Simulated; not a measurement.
Results of a calculation; reference values are marked as such.
Po+, 83 electrons, occupied as [Hg] 6p2.5 7p0.5 (fractional occupations, a model configuration). Level of theory: Dirac Kohn-Sham, XLYP, spin-unpolarised, spherical densities, point nucleus; open shells fill j = l - 1/2 first (a radial shooting solver on a logarithmic mesh with Libxc functionals). Some entries of the table are withheld. Estimate them.

orbital,occ.,eigenvalue (eV),<r> (bohr)
1s1/2,2,-93138.21,0.01553
2s1/2,2,-16801.89,(1)
2p1/2,2,-16148.42,0.05290
2p3/2,4,-13690.48,0.06208
3s1/2,2,-4084.380,0.1681
3p1/2,2,-3789.354,0.1587
3p3/2,4,-3237.118,0.1754
3d3/2,4,-2756.411,(2)
3d5/2,6,-2639.838,(3)
4s1/2,2,-957.1009,0.3698
4p1/2,2,-828.3435,0.3704
4p3/2,4,-691.3160,0.4053
4d3/2,4,-482.6067,0.4079
4d5/2,6,-457.0520,0.4190
4f5/2,6,-185.5973,0.4262
5s1/2,2,-181.1574,0.8097
4f7/2,8,-179.6190,0.4322
5p1/2,2,-135.8397,0.8592
5p3/2,4,-108.6320,0.9469
5d3/2,4,-44.9280,1.152
5d5/2,6,-41.4787,1.191
6s1/2,2,-26.2482,2.011
6p1/2,2,-16.3081,2.392
6p3/2,0.5,-13.4283,2.696
7p1/2,0.5,-4.2340,6.450
7p3/2,0,-3.8198,7.044

Answer. 
(1) 2s1/2 <r> (bohr): 0.06464
(2) 3d3/2 <r> (bohr): 0.1521
(3) 3d5/2 <r> (bohr): 0.1571

The run behind this took 0.23 s on one thread (processor not recorded).
